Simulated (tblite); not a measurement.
C7H3F3OS.
Numbering: `[O:1]=[c:2]1[cH:3][cH:4][s:5][c:6]([C:7]([F:8])=[C:9]([F:10])[F:11])[cH:12]1` (hydrogens: H13 on C3; H14 on C4; H15 on C12)

A start from a force field or distance geometry was refined with tblite 0.8.0, GFN2-xTB geometry optimisation, gas phase. Values at the start:

```json
{"coordinate": "O1=C2", "start": "1.240 Å"}
{"coordinate": "C2–C3", "start": "1.465 Å"}
{"coordinate": "C2–C12", "start": "1.470 Å"}
{"coordinate": "C3–C4", "start": "1.349 Å"}
{"coordinate": "C3–H13", "start": "1.070 Å"}
{"coordinate": "C4–S5", "start": "1.717 Å"}
{"coordinate": "C4–H14", "start": "1.083 Å"}
{"coordinate": "S5–C6", "start": "1.741 Å"}
{"coordinate": "C6–C7", "start": "1.458 Å"}
{"coordinate": "C6–C12", "start": "1.346 Å"}
{"coordinate": "C7–F8", "start": "1.353 Å"}
{"coordinate": "C7=C9", "start": "1.334 Å"}
{"coordinate": "C9–F10", "start": "1.351 Å"}
{"coordinate": "C9–F11", "start": "1.359 Å"}
{"coordinate": "C12–H15", "start": "1.076 Å"}
{"coordinate": "O1–C2–C3", "start": "119.5°"}
{"coordinate": "C2–C3–C4", "start": "122.5°"}
{"coordinate": "C3–C2–C12", "start": "119.8°"}
{"coordinate": "S5–C6–C7", "start": "118.8°"}
{"coordinate": "C7–C6–C12", "start": "118.0°"}
{"coordinate": "C7–C9–F10", "start": "122.6°"}
{"coordinate": "C7–C9–F11", "start": "119.1°"}
{"coordinate": "F10–C9–F11", "start": "118.2°"}
{"coordinate": "S5–C6–C7–F8", "start": "155°"}
{"coordinate": "C6–C7–C9–F10", "start": "-1°"}
```

Task: How do these coordinates change at the GFN2-xTB level?

Result: 
```
  coordinate  GFN2-xTB (Å or °)  change
      C9–F11              1.319  -0.040
      C9–F10              1.322  -0.029
       O1=C2              1.220  -0.020
       C3–C4              1.337  -0.012
      C3–H13              1.081  +0.011
       C4–S5              1.728  +0.011
      C2–C12              1.461  -0.009
       C7–F8              1.346  -0.007
     C12–H15              1.082  +0.006
       S5–C6              1.747  +0.006
      C6–C12              1.351  +0.005
       C2–C3              1.461  -0.004
       C7=C9              1.338  +0.004
      C4–H14              1.080  -0.003
       C6–C7              1.458   0.000
  F10–C9–F11              110.7    -7.5
   C7–C9–F11              124.2    +5.1
   C3–C2–C12              116.7    -3.1
    S5–C6–C7              116.0    -2.8
    C2–C3–C4              125.2    +2.7
    O1–C2–C3              122.1    +2.6
   C7–C9–F10              125.1    +2.5
   C7–C6–C12              120.4    +2.4
 S5–C6–C7–F8                179     +24
C6–C7–C9–F10                  0      +1
```

The energy falls by 0.224 eV over 75 L-BFGS steps, the largest force on an atom goes from 1.64 to 0.008 eV/Å, and the atoms move by 0.255 Å rms after alignment. The bond that changes most is C9–F11 (=CF2 carbon to vinyl fluorine), which shortens by 0.040 Å. Bonds longer at the end by more than 0.005 Å: 5 of 15; shorter: 6. Among the dihedrals that turn most is S5–C6–C7–C9, from -27° to 0°. Rotational constants go from 1567, 529.2, 405.7 to 1614, 534.2, 401.3 MHz.

Time: 0.63 s of wall time. Hardware: one thread of an Arm Neoverse V1, on a shared host.

Its GFN2-xTB frequencies are all real (lowest 27 cm⁻¹). One conformer, not necessarily the lowest. 3 starts were optimised and ended at 0.00, 0.84 and 0.84 kcal/mol (GFN2-xTB); the lowest of these is shown.

All values are computed, not measured.
